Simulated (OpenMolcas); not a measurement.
# V3+: moving the ligands

V3+ with 2 ligands (hydrogen cyanide (N-bound)) in linear coordination (D∞h) at 1.76 Å. Ligand basis ANO-RCC-VDZP.

* Program: OpenMolcas
* Method: SS-CASPT2, IPEA 0.25 Eh, imaginary shift 0.1 Eh (closed shells correlated: 3s 3p and the ligand valence shells)
* Basis: ANO-RCC-VTZP [6s5p3d2f1g]
* Scalar Hamiltonian: DKH2, point nucleus
* Active space: 2 electrons in 5 orbitals (3d)
* State averaging: 2S+1 = 3 even, 10 roots; 2S+1 = 1 even, 15 roots
* Spin-orbit coupling: RASSI with atomic mean-field integrals over the reference wave functions

Runs around this geometry, states (labels by Λ). Energies in cm-1 above the lowest state or level, χT in cm3 K/mol.

| R (Å) | Ground state | First state of that spin | First gap with spin-orbit (degeneracies) | χT at 300 K | First state of another spin |
| --- | --- | --- | --- | --- | --- |
| 1.67 | 3Φ | 3Σ 230 | 290 (2, 2) | 0.982 | 1Σ 7040 |
| 1.76 | 3Φ | 3Σ 440 | 290 (2, 2) | 0.969 | 1Σ 7580 |
| 1.81 | 3Φ | 3Σ 590 | 290 (2, 2) | 0.963 | 1Σ 7860 |

Roots that are degenerate in the reference are averaged as groups; the widest CASPT2 spread within a group is 49 cm-1 (the 2-fold group of multiplicity 1 near 17200 cm-1 above the lowest state of its run, R = 1.76). Shifts and gaps below about the spread of the groups concerned are not significant. Ligand-to-metal charge-transfer states are missing. With no ligand orbital active B as a rule stays too high, so bands that hang on it stand too high and its fall with covalency is understated. No π* orbital is active, which lowers the field, and the bond length is a model value, so 10Dq can be off either way by tens of per cent, and charge-transfer states below the high d-d states are missing. The least metal-like active orbital is 68 % on the metal (Löwdin) and no ligand orbital is active, so the numbers are rough (holds for R = 1.67). The least metal-like active orbital is 74 % on the metal (Löwdin) and no ligand orbital is active, so the numbers are rough (holds for R = 1.76). The least metal-like active orbital is 77 % on the metal (Löwdin) and no ligand orbital is active, so the numbers are rough (holds for R = 1.81). No measured value stands beside these numbers; the geometry was imposed, not optimised, and the real ion may take another.

Timing: 3 timed runs behind this (inputs of 7 atoms) needed 35 to 40 s of wall time each, on one thread of Arm Neoverse V1 or Arm Neoverse V2. Launch command: `OMP_NUM_THREADS=1 MOLCAS_MEM=2457 MOLCAS_PROJECT=a pymolcas a.inp > a.log`. The hosts were shared, so the times are rough.
